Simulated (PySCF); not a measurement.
Isomers of C5H10O3.

All values: PBE0/def2-SVPD (PySCF) at GFN2-xTB geometries, gas phase, one conformer each. Core orbitals are frozen in the response; Δα² is half the sum of the squared differences of the principal polarisabilities.

**Question.** Rank by HOMO–LUMO gap, highest first.
A. `[CH3:1][O:2][CH2:3][O:4][CH2:5][C:6]([CH3:7])=[O:8]` with C1–O2–C3–O4 -67°, O2–C3–O4–C5 -66°, C3–O4–C5–C6 172°, O4–C5–C6–C7 4°
B. `[CH3:1][O:2][C@@H:3]1[O:4][CH2:5][C@@H:6]([CH3:7])[O:8]1` with C1–O2–C3–O4 -71°, O2–C3–O4–C5 -84°, C3–O4–C5–C6 -19°, O4–C5–C6–C7 -121°, C5–C6–O8–C3 23°
C. `[CH3:1][CH2:2][O:3][CH2:4][O:5][C:6]([CH3:7])=[O:8]` with C1–C2–O3–C4 65°, C2–O3–C4–O5 69°, O3–C4–O5–C6 -105°, C4–O5–C6–C7 179°
D. `[OH:1][CH2:2][CH:3]1[CH2:4][O:5][CH2:6][O:7][CH2:8]1` with H–O1–C2–C3 -58°, O1–C2–C3–C4 -179°, C2–C3–C4–O5 177°, C3–C4–O5–C6 -57°, C4–O5–C6–O7 60°, O5–C6–O7–C8 -60°
E. `[CH3:1][CH2:2][CH:3]1[O:4][CH2:5][O:6][CH2:7][O:8]1` with C1–C2–C3–O4 67°, C2–C3–O4–C5 176°, C3–O4–C5–O6 -57°, O4–C5–O6–C7 56°, C5–O6–C7–O8 -56°

**Answer.** E (8.86 eV), B (8.36 eV), D (8.20 eV), C (7.90 eV), A (6.68 eV).

**Question.** Rank by HOMO energy, lowest first.
A. `[OH:1][CH2:2][CH:3]1[CH2:4][O:5][CH2:6][O:7][CH2:8]1` with H–O1–C2–C3 -58°, O1–C2–C3–C4 -179°, C2–C3–C4–O5 177°, C3–C4–O5–C6 -57°, C4–O5–C6–O7 60°, O5–C6–O7–C8 -60°
B. `[CH3:1][CH2:2][CH:3]1[O:4][CH2:5][O:6][CH2:7][O:8]1` with C1–C2–C3–O4 67°, C2–C3–O4–C5 176°, C3–O4–C5–O6 -57°, O4–C5–O6–C7 56°, C5–O6–C7–O8 -56°
C. `[CH3:1][O:2][CH2:3][O:4][CH2:5][C:6]([CH3:7])=[O:8]` with C1–O2–C3–O4 -67°, O2–C3–O4–C5 -66°, C3–O4–C5–C6 172°, O4–C5–C6–C7 4°
D. `[CH3:1][O:2][C@@H:3]1[O:4][CH2:5][C@@H:6]([CH3:7])[O:8]1` with C1–O2–C3–O4 -71°, O2–C3–O4–C5 -84°, C3–O4–C5–C6 -19°, O4–C5–C6–C7 -121°, C5–C6–O8–C3 23°

**Answer.** B (-8.08 eV), A (-7.79 eV), D (-7.64 eV), C (-7.41 eV).

All values together:

```json
{"SMILES": "CCC1OCOCO1", "μ (D)": "1.82", "HOMO (eV)": "-8.08", "LUMO (eV)": "0.79", "α (Å³)": "10.59", "Δα (Å³)": "2.41"}
{"SMILES": "CCOCOC(C)=O", "μ (D)": "1.10", "HOMO (eV)": "-7.90", "LUMO (eV)": "0.00", "α (Å³)": "10.71", "Δα (Å³)": "2.35"}
{"SMILES": "CO[C@@H]1OC[C@@H](C)O1", "μ (D)": "1.24", "HOMO (eV)": "-7.64", "LUMO (eV)": "0.72", "α (Å³)": "10.58", "Δα (Å³)": "3.26"}
{"SMILES": "OCC1COCOC1", "μ (D)": "1.30", "HOMO (eV)": "-7.79", "LUMO (eV)": "0.40", "α (Å³)": "10.53", "Δα (Å³)": "2.23"}
{"SMILES": "COCOCC(C)=O", "μ (D)": "3.16", "HOMO (eV)": "-7.41", "LUMO (eV)": "-0.73", "α (Å³)": "10.94", "Δα (Å³)": "2.46"}
```

Conformers: `[CH3:1][CH2:2][CH:3]1[O:4][CH2:5][O:6][CH2:7][O:8]1` with C1–C2–C3–O4 67°, C2–C3–O4–C5 176°, C3–O4–C5–O6 -57°, O4–C5–O6–C7 56°, C5–O6–C7–O8 -56°; `[CH3:1][CH2:2][O:3][CH2:4][O:5][C:6]([CH3:7])=[O:8]` with C1–C2–O3–C4 65°, C2–O3–C4–O5 69°, O3–C4–O5–C6 -105°, C4–O5–C6–C7 179°; `[CH3:1][O:2][C@@H:3]1[O:4][CH2:5][C@@H:6]([CH3:7])[O:8]1` with C1–O2–C3–O4 -71°, O2–C3–O4–C5 -84°, C3–O4–C5–C6 -19°, O4–C5–C6–C7 -121°, C5–C6–O8–C3 23°; `[OH:1][CH2:2][CH:3]1[CH2:4][O:5][CH2:6][O:7][CH2:8]1` with H–O1–C2–C3 -58°, O1–C2–C3–C4 -179°, C2–C3–C4–O5 177°, C3–C4–O5–C6 -57°, C4–O5–C6–O7 60°, O5–C6–O7–C8 -60°; `[CH3:1][O:2][CH2:3][O:4][CH2:5][C:6]([CH3:7])=[O:8]` with C1–O2–C3–O4 -67°, O2–C3–O4–C5 -66°, C3–O4–C5–C6 172°, O4–C5–C6–C7 4°.

Time and hardware: 5 timed runs behind this (TDDFT PBE0/def2-SVPD; inputs of 18 atoms) took 37 s to 1.8 min of wall time each (median 77 s), on one thread of various AMD EPYC, Arm Neoverse and Intel Xeon processors (where recorded). Some hosts were shared with other jobs.
